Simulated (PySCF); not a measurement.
Al(H)(F)2(OH2) (AlF₂H₃O), SMILES O.[F][AlH][F] (of its parts, which are bonded in the computed structure), neutral, multiplicity 1. The structure is a stationary point at B3LYP-D3(BJ)/def2-SVP.

Calculation: PySCF 2.14.0 with B3LYP-D3(BJ)/def2-SVP.

Harmonic wavenumbers (cm⁻¹): 117, 205, 258, 273, 434, 572, 610, 621, 701, 761, 904, 1602, 2010, 3724, 3811. Rotational constants (GHz): 6.250, 5.357, 3.555; symmetry number 1.

### Question
Work out the zero-point energy and the ideal-gas rigid-rotor harmonic-oscillator thermochemistry at 298.15 K and 1 atm.

### Answer
ZPE = ½ Σ hcν = ½ × 16603 cm⁻¹ = 23.74 kcal/mol. H − E(el) = 28.12 kcal/mol. Entropy in cal/(mol K): translation 39.20, rotation 25.40, vibration 11.38, total 75.98. G − E(el) = 5.46 kcal/mol. Cp = 21.78 cal/(mol K). Modes under 150 cm⁻¹ make the vibrational entropy uncertain.
